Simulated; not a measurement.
Minus the highest occupied eigenvalue (eV) across the periodic table, ions of charge +1 in their NIST ground configurations, period by period with the f blocks last; some elements are not shown. Calculated with a radial shooting solver on a logarithmic mesh with Libxc functionals: scalar-relativistic Kohn-Sham, r2SCAN, spin-unpolarised, spherical densities, finite nucleus; meta-GGA in the generalised Kohn-Sham scheme; Fermi nuclear charge, rms radius of each element as measured or else 0.836 A^(1/3) + 0.57 fm.

Li 61.925  Be 13.641  B 19.732  C 16.755  N 20.667  O 24.668  F 28.774  Ne 32.995
Mg 11.302  Al 14.962  Si 11.582  P 14.254  S 16.954  Cl 19.719  Ar 22.555
K 25.469  Ca 8.853  Sc 9.654  Ti 10.289  V 8.716  Cr 9.642  Mn 11.792  Fe 12.234  Co 12.130  Ni 12.893  Cu 13.631  Zn 13.873  Ga 16.614  Ge 11.236  As 13.460  Se 15.633  Br 17.797  Kr 19.970
Rb 22.167  Sr 8.216  Zr 9.815  Nb 9.103  Mo 10.258  Tc 11.256  Ru 12.501  Rh 13.603  Pd 14.698  Ag 15.788  Cd 12.878  In 15.117  Sn 10.229  Sb 12.089  Te 13.871  I 15.621  Xe 17.359
Cs 19.097  Ba 7.432  Lu 11.127  Hf 10.566  Ta 10.414  W 11.713  Re 12.573  Os 13.039  Ir 13.472  Pt 14.379  Au 15.465  Hg 14.632  Tl 16.537  Pb 9.759  Bi 11.500  Po 13.137  At 14.720  Rn 16.275
Fr 17.816  Ra 7.531  Lr 11.528  Rf 9.283  Db 10.609  Sg 11.872  Bh 13.095  Hs 14.289
La 6.911  Ce 6.958  Pr 6.620  Nd 7.281  Pm 7.825  Sm 8.276  Eu 8.393  Gd 8.245  Tb 8.607  Dy 8.713  Ho 8.819  Er 8.925  Tm 9.032  Yb 9.140
Ac 9.273  Th 9.405  Pa 9.214  U 9.947  Np 7.754  Pu 7.917  Am 8.658  Cm 10.557  Bk 9.032  Cf 9.138  Es 9.245  Fm 9.352  Md 9.460  No 9.570

Timing: 104 timed runs behind this took 0.1 to 7.2 s of wall time each (median 0.25 s), on one thread (processor not recorded).
